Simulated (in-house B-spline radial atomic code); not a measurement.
Successive ionisation energies of seaborgium; each step leads to the configuration of the next row (after the last: [Ne] 3s2 3p1/2(2) 3p3/2(2)). Dirac energy differences include first-order Breit, QED and recoil terms. NIST's values go from ground level to ground level; the uncertainty of those that are theory runs from under 0.1 % in few-electron ions to several per cent in heavy many-electron ones. Computed with an all-electron radial atomic-structure program (B-spline basis): Dirac-Hartree-Fock, jj configuration that fills j = l - 1/2 first, finite nuclei.

A number in brackets counts the electrons of a j subshell.

```json
{"ion": "Sg72+", "configuration": "[Ar] 3d10 4s2 4p1/2(2) 4p3/2(2)", "ionisation energy (eV)": "5587.5", "tabulated value (eV)": "5590", "computed minus tabulated (eV)": "-2", "highest orbital": "4p3/2", "largest mean radius (bohr)": "0.25512"}
{"ion": "Sg73+", "configuration": "[Ar] 3d10 4s2 4p1/2(2) 4p3/2(1)", "ionisation energy (eV)": "5679.0", "tabulated value (eV)": "5680", "computed minus tabulated (eV)": "-1", "highest orbital": "4p3/2", "largest mean radius (bohr)": "0.25424"}
{"ion": "Sg74+", "configuration": "[Ar] 3d10 4s2 4p1/2(2)", "ionisation energy (eV)": "6461.2", "tabulated value (eV)": "6460", "computed minus tabulated (eV)": "1", "highest orbital": "4p1/2", "largest mean radius (bohr)": "0.2305"}
{"ion": "Sg75+", "configuration": "[Ar] 3d10 4s2 4p1/2(1)", "ionisation energy (eV)": "6569.0", "tabulated value (eV)": "6570", "computed minus tabulated (eV)": "-1", "highest orbital": "4p1/2", "largest mean radius (bohr)": "0.22985"}
{"ion": "Sg76+", "configuration": "[Ar] 3d10 4s2", "ionisation energy (eV)": "6843.8", "tabulated value (eV)": "6840", "computed minus tabulated (eV)": "4", "highest orbital": "4s1/2", "largest mean radius (bohr)": "0.2292"}
{"ion": "Sg77+", "configuration": "[Ar] 3d10 4s1", "ionisation energy (eV)": "6949.6", "tabulated value (eV)": "6950", "computed minus tabulated (eV)": "0", "highest orbital": "4s1/2", "largest mean radius (bohr)": "0.22841"}
{"ion": "Sg78+", "configuration": "[Ar] 3d10", "ionisation energy (eV)": "10675.7", "tabulated value (eV)": "10680", "computed minus tabulated (eV)": "-4", "highest orbital": "3d5/2", "largest mean radius (bohr)": "0.12704"}
{"ion": "Sg79+", "configuration": "[Ar] 3d3/2(4) 3d5/2(5)", "ionisation energy (eV)": "10879.1", "tabulated value (eV)": "10870", "computed minus tabulated (eV)": "9", "highest orbital": "3d5/2", "largest mean radius (bohr)": "0.12656"}
{"ion": "Sg80+", "configuration": "[Ar] 3d3/2(4) 3d5/2(4)", "ionisation energy (eV)": "11084.0", "tabulated value (eV)": "11080", "computed minus tabulated (eV)": "4", "highest orbital": "3d5/2", "largest mean radius (bohr)": "0.12608"}
{"ion": "Sg81+", "configuration": "[Ar] 3d3/2(4) 3d5/2(3)", "ionisation energy (eV)": "11290.6", "tabulated value (eV)": "11300", "computed minus tabulated (eV)": "-9", "highest orbital": "3d5/2", "largest mean radius (bohr)": "0.1256"}
{"ion": "Sg82+", "configuration": "[Ar] 3d3/2(4) 3d5/2(2)", "ionisation energy (eV)": "11498.7", "tabulated value (eV)": "11510", "computed minus tabulated (eV)": "-11", "highest orbital": "3d5/2", "largest mean radius (bohr)": "0.12513"}
{"ion": "Sg83+", "configuration": "[Ar] 3d3/2(4) 3d5/2(1)", "ionisation energy (eV)": "11708.5", "tabulated value (eV)": "11710", "computed minus tabulated (eV)": "-2", "highest orbital": "3d5/2", "largest mean radius (bohr)": "0.12466"}
{"ion": "Sg84+", "configuration": "[Ar] 3d3/2(4)", "ionisation energy (eV)": "12321.6", "tabulated value (eV)": "12320", "computed minus tabulated (eV)": "2", "highest orbital": "3d3/2", "largest mean radius (bohr)": "0.12419"}
{"ion": "Sg85+", "configuration": "[Ar] 3d3/2(3)", "ionisation energy (eV)": "12544.0", "tabulated value (eV)": "12540", "computed minus tabulated (eV)": "4", "highest orbital": "3d3/2", "largest mean radius (bohr)": "0.12366"}
{"ion": "Sg86+", "configuration": "[Ar] 3d3/2(2)", "ionisation energy (eV)": "12768.1", "tabulated value (eV)": "12780", "computed minus tabulated (eV)": "-12", "highest orbital": "3d3/2", "largest mean radius (bohr)": "0.12314"}
{"ion": "Sg87+", "configuration": "[Ar] 3d3/2(1)", "ionisation energy (eV)": "12993.9", "tabulated value (eV)": "12990", "computed minus tabulated (eV)": "4", "highest orbital": "3d3/2", "largest mean radius (bohr)": "0.12262"}
{"ion": "Sg88+", "configuration": "[Ne] 3s2 3p6", "ionisation energy (eV)": "13605.8", "tabulated value (eV)": "13600", "computed minus tabulated (eV)": "6", "highest orbital": "3p3/2", "largest mean radius (bohr)": "0.1221"}
{"ion": "Sg89+", "configuration": "[Ne] 3s2 3p1/2(2) 3p3/2(3)", "ionisation energy (eV)": "13798.7", "tabulated value (eV)": "13800", "computed minus tabulated (eV)": "-1", "highest orbital": "3p3/2", "largest mean radius (bohr)": "0.12165"}
```

Problem. Where is the largest jump?

Solution. From Sg77+ to Sg78+, by a factor of 1.54 (6949.6 to 10676 eV); the highest orbital goes from 4s1/2 to 3d5/2.

Timing: 19 timed runs behind this needed 0.22 to 0.7 s of wall time each (median 0.35 s), on one thread (processor not recorded).
